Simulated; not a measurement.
A set of 12 reactions (substitution), with CCSD(T)/CBS values in kJ/mol:

```json
{"reaction": "`CC(C)(O)F` + `O[SiH](O)[SiH3]` → `CO[SiH](O)[SiH3]` + `CC(O)F`", "ΔE": "77.6"}
{"reaction": "`C[SiH2]CSS` + CH₃NH₂ → `CNCSS` + `C[SiH3]`", "ΔE": "41.9"}
{"reaction": "`CNCNC` + H₂Se → `CNC[SeH]` + CH₃NH₂", "ΔE": "-4.2"}
{"reaction": "`CCC(O)CC` + `N=C(F)Cl` → `C/N=C(/F)Cl` + `CCC(C)O`", "ΔE": "19.4"}
{"reaction": "`BCC[SiH3]` + HBr → `BCCBr` + SiH₄", "ΔE": "34.3"}
{"reaction": "`CCC(O)CC` + `C[NH][AlH][Cl]` → `C[N](C)[AlH][Cl]` + `CCC(C)O`", "ΔE": "27.5"}
{"reaction": "`CB(C)S` + `C[Si](O)(O)Br` → `CO[Si](C)(O)Br` + `CBS`", "ΔE": "100.4"}
{"reaction": "`F/[C]([AlH2])=C\\[SiH3]` + HBr → `F/C(Br)=C\\[SiH3]` + `[AlH3]`", "ΔE": "69.7"}
{"reaction": "`[CH3][Al]1[CH2][CH2]1` + `[NH]=[Mo](=[NH])([NH2])[OH]` → `C[O][Mo](=[NH])(=[NH])[NH2]` + `[CH2]1[CH2][AlH]1`", "ΔE": "95.4"}
{"reaction": "`CC(O)C(N)=S` + H₂Se → `NC(=S)[SeH]` + `CCO`", "ΔE": "33.1"}
{"reaction": "`CSB(O)Cl` + `NCN` → `CNCN` + `OB(S)Cl`", "ΔE": "22.2"}
{"reaction": "`CC1(O)C=C1` + `C[S][Zn][SH]` → `C[S][Zn][S]C` + `OC1C=C1`", "ΔE": "44.5"}
```

Calculated with an electronic-structure code (gas phase, PBE0-D4/def2-TZVP geometries, no zero-point term in ΔE). CCSD(T)/CBS is the MP2 limit (def2-TZVPP, def2-QZVPP) plus CCSD(T) − MP2 in def2-TZVPP, frozen cores. This one scheme is used for every species. Double bonds are as drawn, so ΔE can hold a change between cis and trans. Functionals use def2-TZVPP. B3LYP here is the variant with VWN-RPA as its local correlation; programs differ in this. Elements past krypton have def2 core potentials. For Br, Mo, Se outer-core shells are correlated without core-valence functions, which leaves a few kJ/mol of doubt a bond. Scalar relativity is left out up to krypton. One conformer a species, not always the lowest.

Problem. Give the mean, mean absolute and largest difference (level minus CCSD(T)/CBS, kJ/mol) for: PBE-D4, r2SCAN-D4, B2PLYP, r2SCAN, PBE0, B3LYP, HF/def2-TZVPP, SCS-MP2/def2-TZVPP, CCSD/def2-TZVPP, HF/def2-QZVPP, MP2/def2-QZVPP, SCS-MP2/def2-QZVPP, MP2/CBS(def2), CCSD/CBS(def2). (An estimate is asked.)

Solution. The program gave:
```csv
level,mean,mean absolute,largest
PBE-D4,-4.5,4.8,-10.1
r2SCAN-D4,-1.7,2.8,-6.5
B2PLYP,-3.9,3.9,-7.9
r2SCAN,-1.9,2.9,-7.0
PBE0,-2.4,3.1,-6.3
B3LYP,-5.8,5.9,-13.2
HF/def2-TZVPP,-4.6,7.2,-15.9
SCS-MP2/def2-TZVPP,-3.3,3.4,-7.4
CCSD/def2-TZVPP,-1.0,2.7,-5.4
HF/def2-QZVPP,-4.6,7.1,-16.3
MP2/def2-QZVPP,0.0,2.8,-5.9
SCS-MP2/def2-QZVPP,-2.5,2.5,-5.9
MP2/CBS(def2),0.6,3.4,6.4
CCSD/CBS(def2),0.3,1.0,1.7
```

The largest T1 diagnostic in the set is 0.022, for `[NH]=[Mo](=[NH])([NH2])[OH]` (customary mark 0.02).

CCSD(T)/CBS is a level of theory with its own doubt, and the functionals carry their triple-zeta basis error, so these figures describe this set and don't rank the functionals.

Wall-clock times of runs on species here (2 to 18 atoms): PBE-D4/def2-TZVPP single point (43 runs), 0.4 to 13 s each on 2 to 4 threads, plus one NVIDIA H100 GPU for 5 of the runs; r2SCAN-D4/def2-TZVPP single point (43 runs), 0.85 to 15 s each on 2 to 4 threads, plus one NVIDIA H100 GPU for 5 of the runs; PBE0-D4/def2-TZVP relaxation (43 runs), 1.1 s to 2.5 min each on 2 to 4 threads, plus one NVIDIA H100 GPU for 8 of the runs; PBE0-D4/def2-TZVP vibrational analysis (30 runs), 3.5 s to 4.2 min each on 2 to 4 threads, plus one NVIDIA H100 GPU for 3 of the runs. They ran on various AMD EPYC, Arm Neoverse and Intel Xeon processors (where recorded). Some hosts and some GPUs were shared, so the times are rough. The program was a development build.
